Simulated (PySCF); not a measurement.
C4H9NO, triplet, geometry from GFN2-xTB (a higher spin typed on purpose: for a closed-shell molecule this is an excited state). Base run: B3LYP/STO-3G run with PySCF.

Here is a job for PySCF.
```python
from pyscf import gto, scf, dft

mol = gto.Mole()
mol.atom = '''
    C    -1.64152590   -0.45306691   -0.65776818
    N    -0.64574011    0.23343216    0.10685618
    C    -0.93627875    0.37511934    1.50063280
    C     0.70857036   -0.24991731   -0.25698073
    C     1.83775129    0.43318640    0.50010612
    O     0.88518313   -0.42430812   -1.53561110
    H    -2.60817453    0.03162618   -0.51998919
    H    -1.32124666   -0.41190406   -1.70258188
    H    -1.73653915   -1.51464916   -0.38864660
    H    -0.26404130    1.10315755    1.94950906
    H    -0.84390322   -0.57533533    2.04704349
    H    -1.96388122    0.72382060    1.61177281
    H     2.76969741    0.15967388    0.01431978
    H     1.73470914    1.52293415    0.47657954
    H     1.86099316    0.08918673    1.53294838
'''
mol.basis = 'sto-3g'
mol.spin = 2
mol.verbose = 3
mol.build()

mf = dft.UKS(mol)
mf.xc = 'b3lyp'
mf.kernel()
```

Variants of this job, named by their change:

| change | basis functions | E (Eh) | HOMO (eV) | dipole (D) |
|---|---|---|---|---|
| base | 39 | -284.02212 | -0.67 | 1.37 |
| basis = cc-pVDZ-DK; relativity = spin-free X2C | 129 | -287.83124 | -3.44 | 2.80 |
| basis = jorge-DZP-DKH; relativity = none | 135 | -287.70257 | -3.61 | 3.01 |
| basis = ANO-RCC-VDZP; relativity = none | 129 | -287.77151 | -3.67 | 3.16 |
| basis = jorge-DZP-DKH; relativity = spin-free X2C | 135 | -287.84914 | -3.61 | 3.00 |
| basis = ANO-RCC-VDZP; relativity = spin-free X2C; nucleus = Gaussian (with mol.nucmod = 'G') | 129 | -287.92696 | -3.67 | 3.15 |
| basis = cc-pVDZ-DK; relativity = spin-free X2C; nucleus = Gaussian (with mol.nucmod = 'G') | 129 | -287.83121 | -3.44 | 2.80 |
| basis = jorge-DZP-DKH; relativity = spin-free X2C; nucleus = Gaussian (with mol.nucmod = 'G') | 135 | -287.84910 | -3.61 | 3.00 |
| basis = cc-pVDZ-DK; relativity = none | 129 | -287.68210 | -3.45 | 2.80 |
| basis = ANO-RCC-VDZP; relativity = spin-free X2C | 129 | -287.92700 | -3.67 | 3.15 |

Absolute energies of different levels of theory aren't comparable as measures of quality.

Open shells are given as the SCF converged; they aren't shown to be the lowest states, and a large step between rows can be another state.

Basis sets contracted for a relativistic Hamiltonian are a mismatch without it, so the rows without relativity aren't non-relativistic limits. No row has spin-orbit coupling; sets with core potentials leave out the core electrons.
